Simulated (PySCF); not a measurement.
## Dipole moment and polarisability of `C#C[Si@H](OC)n1ccnc1`

C6H8N2OSi.
Atom-mapped SMILES: `[CH:1]#[C:2][Si@H:3]([O:4][CH3:5])[n:6]1[cH:7][cH:8][n:9][cH:10]1` (hydrogens: H11 on C1; H12 on Si3; H13, H14, H15 on C5; H16 on C7; H17 on C8; H18 on C10)

Geometry (PBE0-D3(BJ)/def2-SVP, Å), atoms numbered from 1 in this order:
```
atom  x, y, z in Å
C1    -1.592    1.985    1.896
C2    -1.183    1.362    0.934
Si3   -0.597    0.414   -0.517
O4    -1.291   -1.076   -0.507
C5    -2.577   -1.453   -0.093
N6     1.143    0.193   -0.400
C7     1.871   -0.274    0.681
C8     3.178   -0.303    0.273
N9     3.285    0.128   -1.024
C10    2.069    0.413   -1.395
H11   -1.945    2.537    2.750
H12   -0.824    1.154   -1.781
H13   -2.930   -0.847    0.760
H14   -2.552   -2.508    0.218
H15   -3.304   -1.354   -0.917
H16    1.396   -0.529    1.626
H17    4.050   -0.613    0.848
H18    1.776    0.788   -2.377
```

Level: PBE0/def2-SVPD (PySCF), static field, nuclei fixed, core orbitals frozen in the response. The polarisability tensor in these axes (au):

```
x   124.66  -5.19  -9.30
y    -5.19  89.54   4.11
z    -9.30   4.11 107.99
```

Q: Diagonalise the tensor; give its mean and Δα, where Δα² is half the sum of the squared differences of the eigenvalues.

A: Principal values 88.35, 104.00 and 129.84 au; mean 107.40 au = 15.91 Å³ = 17.71 × 10⁻⁴⁰ C²·m²/J; Δα = 36.29 au (34 % of the mean).

Q: What is the dipole moment, and where does it point?

A: (-4.59, 0.56, 2.02) D, 5.05 D in size, pointing from the negative to the positive side. Measured along this direction, the outermost atoms are H17 and N9 at the negative end and H11 at the positive end.

Q: What would n − 1 = 2πNα be for an ideal gas of these molecules at 400 K and 1 atm, electronic part alone?

A: N = p/kT = 1.8347 × 10¹⁹ cm⁻³, so n − 1 = 2π × N × 15.91 × 10⁻²⁴ cm³ = 1835 × 10⁻⁶ at long wavelengths.

Q: In a dilute gas of rigid molecules at 350 K, how does the orientational term μ²/3kT compare with the electronic polarisability?

A: In Gaussian units μ²/3kT = 175.86 Å³ against 15.91 Å³, a ratio of 11.05; the Debye molar polarisation (4π/3)N_A(α + μ²/3kT) is 483.8 cm³/mol, leaving out the vibrational part.

Q: What are the principal values of the traceless quadrupole moment, Θ = ½Σq(3rr − r²1), about the centre of nuclear charge?

A: -9.61, 0.66, 8.96 D·Å. The values depend on the origin, since the dipole doesn't vanish. The electronic extent ⟨r²⟩ about the same centre is 1847 bohr², a root-mean-square distance of 2.54 Å for the 80 electrons.

Q: Estimate the molar refractivity from the static electronic polarisability.

A: Lorentz–Lorenz: R = (4π/3)N_A α = 2.5225 cm³/(mol·Å³) × 15.91 Å³ = 40.1 cm³/mol, in the limit of long wavelengths.

Q: Directions of the eigenvectors, and the extent of the frame along each?

A: Largest value along (0.90, -0.16, -0.41), where the nuclei span 6.66 Å; middle along (0.43, 0.10, 0.90), 4.82 Å; least along (0.10, 0.98, -0.16), 4.62 Å. The response follows the extents in order.

Geometry: PBE0-D3(BJ)/def2-SVP, one conformer, isolated molecule.

The TDDFT PBE0/def2-SVPD run behind this (18 atoms in its input) took 6.8 min on one thread of Intel Xeon at 2.7 GHz, with a peak memory of 1.1 GiB. The host was shared with other jobs, which can slow a run.
